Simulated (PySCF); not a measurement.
## Cu(hfac)(C2Me2): computed shieldings and shifts

Cu(hfac)(C2Me2), C9H7CuF6O2, point group C1.

Bonds: Cu1-O2, Cu1-O14, Cu1-C16, Cu1-C18, O2-C3, C3-C4, C3-C8, C4-F5, C4-F6, C4-F7, C8-C9, C9-C10, C9-O14, C10-F11, C10-F12, C10-F13, C16-C17, C16-C18, C18-C19. C8 carries H15; C17 carries H20, H21, H22; C19 carries H23, H24, H25.

GIAO calculations in PySCF 2.14 on the PBE0-D3(BJ)/def2-SVP structure: isolated species, non-relativistic, equivalent atoms averaged; basis pcSseg-1 (pcSseg-2 on Cu).

(1) Give the isotropic shieldings (ppm) with B3LYP, PBE, PBE0.

(2) And the chemical shifts, against references computed in the same way?

(3) Which part of the shielding of Cu1 depends on the functional?

Results:

(1) 
```
                  atoms                         environment  B3LYP    PBE   PBE0
                    Cu1               Cu bonded to 2 C, 2 O    172   -110    200
   F5/F6/F7/F11/F12/F13                fluorine bonded to C  261.8  249.1  265.8
                 O2/O14              oxygen bonded to C, Cu  -15.7  -12.8  -10.6
                  C3/C9             carbon bonded to 2 C, O   -5.9    1.4    0.0
                 C4/C10             carbon bonded to C, 3 F   53.3   50.9   60.6
                     C8             carbon bonded to 2 C, H   82.9   82.9   88.7
                C16/C18            carbon bonded to 2 C, Cu   89.1   87.5   94.1
                C17/C19             carbon bonded to C, 3 H  170.5  170.6  175.7
                    H15  hydrogen on a carbon bonded to 2 C  25.56  25.26  25.34
H20/H21/H22/H23/H24/H25    hydrogen on a carbon bonded to C  29.02  28.81  28.91
     HOMO–LUMO gap (eV)                                   –   4.67   2.90   5.09
```

(2) 
| atoms | nucleus, reference | B3LYP | PBE | PBE0 |
| --- | --- | --- | --- | --- |
| F5/F6/F7/F11/F12/F13 | 19F, CFCl3 | -89.9 | -104.4 | -88.5 |
| O2/O14 | 17O, H2O | 349.7 | 347.4 | 345.2 |
| C3/C9 | 13C, TMS | 185.2 | 178.6 | 184.4 |
| C4/C10 | 13C, TMS | 126.0 | 129.1 | 123.8 |
| C8 | 13C, TMS | 96.3 | 97.1 | 95.7 |
| C16/C18 | 13C, TMS | 90.1 | 92.6 | 90.3 |
| C17/C19 | 13C, TMS | 8.7 | 9.4 | 8.7 |
| H15 | 1H, TMS | 5.83 | 5.94 | 5.93 |
| H20/H21/H22/H23/H24/H25 | 1H, TMS | 2.36 | 2.39 | 2.36 |

(3) Diamagnetic: B3LYP 2416, PBE 2414, PBE0 2415 ppm; paramagnetic: B3LYP -2244, PBE -2524, PBE0 -2215 ppm. The diamagnetic part, set mainly by inner electrons, hardly moves; the paramagnetic part goes with low-lying magnetically allowed excitations and carries the spread.

The averaged F atoms aren't alike in the static structure (σ from 253 to 276 ppm); the average presumes fast exchange among these sites. Unscaled 19F shifts against computed CFCl3 carry errors that often reach 10 to 50 ppm. Unscaled 17O shifts of doubly bonded oxygen tend to come out too high, by tens of ppm or more. Experimental scales use liquid or dissolved standards, which lie at an offset from isolated H2O (liquid H2O: subtract about 36 ppm).

Wall times with 25 atoms in the input: B3LYP/pcSseg-1 Cu:pcSseg-2 NMR shielding, 2.4 min; PBE/pcSseg-1 Cu:pcSseg-2 NMR shielding, 3 min; PBE0/pcSseg-1 Cu:pcSseg-2 NMR shielding, 3.3 min. They ran on 2 threads of Intel Xeon Platinum 8488C. The times give a sense of scale, and aren't a controlled comparison. The hosts were shared with other jobs, which can slow a run.
